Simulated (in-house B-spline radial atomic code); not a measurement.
Radial electron density of Bk⁹⁰⁺, [He] 2s2 2p3. Computed with an all-electron radial atomic-structure program (B-spline basis): Dirac-Hartree-Fock, average of configuration, Fermi nucleus of rms radius 5.81532 fm.

Columns: r (bohr), 4πr²n(r) (electrons per bohr), bar.

```
0.000206    3.266 #
0.000238    4.066 #
0.000275    5.039 ##
0.000317    6.197 ##
0.000367    7.639 ##
0.000423    9.326 ###
0.000489    11.39 ####
0.000564    13.83 ####
0.000652    16.77 #####
0.000752    20.22 ######
0.000869    24.33 ########
   0.001    29.01 #########
 0.00116    34.77 ###########
 0.00134    41.25 #############
 0.00154    48.36 ###############
 0.00178     56.7 ##################
 0.00206    66.04 ####################
 0.00238    76.13 ########################
 0.00275    86.89 ###########################
 0.00317    97.85 ##############################
 0.00366    108.9 ##################################
 0.00423    119.5 #####################################
 0.00488    128.7 ########################################
 0.00564    136.1 ##########################################
 0.00651    140.7 ############################################
 0.00752    141.8 ############################################
 0.00868    139.1 ###########################################
    0.01    132.7 #########################################
  0.0116    122.5 ######################################
  0.0134    110.7 ##################################
  0.0154    99.31 ###############################
  0.0178     89.5 ############################
  0.0206    83.73 ##########################
  0.0238    83.12 ##########################
  0.0274    86.87 ###########################
  0.0317    92.93 #############################
  0.0366     97.5 ##############################
  0.0422    96.99 ##############################
  0.0488    89.01 ############################
  0.0563    74.03 #######################
   0.065    54.72 #################
  0.0751    35.25 ###########
  0.0867    19.51 ######
     0.1    9.117 ###
   0.116    3.354 #
   0.133    1.077 
   0.154   0.2454 
   0.178  0.04208
```

On this grid the curve has 2 maxima, near 0.00752, 0.0366 bohr.

The 2p3/2 radial function P(r) = rR(r), positive near the nucleus, with its small component Q(r) (sign convention: Q ≈ (P' + κP/r)/2c):

```
r (bohr)         P           Q
0.000367  0.004276  -0.0007795
0.000489  0.007272   -0.001327
0.000652   0.01236   -0.002257
0.000869   0.02093   -0.003822
 0.00116   0.03543   -0.006466
 0.00154   0.05911    -0.01078
 0.00206   0.09935     -0.0181
 0.00275     0.165    -0.03003
 0.00366    0.2697      -0.049
 0.00488    0.4357    -0.07902
 0.00651    0.6912      -0.125
 0.00868     1.068     -0.1926
  0.0116     1.599     -0.2875
  0.0154     2.271     -0.4067
  0.0206     3.062     -0.5463
  0.0274     3.792      -0.674
  0.0366     4.235     -0.7495
  0.0488     4.101      -0.723
   0.065     3.296     -0.5788
  0.0867      2.06     -0.3607
   0.116    0.9122     -0.1593
   0.154    0.2665    -0.04647
```

A run of the calculation behind this took 0.36 s (wall time) on one thread (processor not recorded).
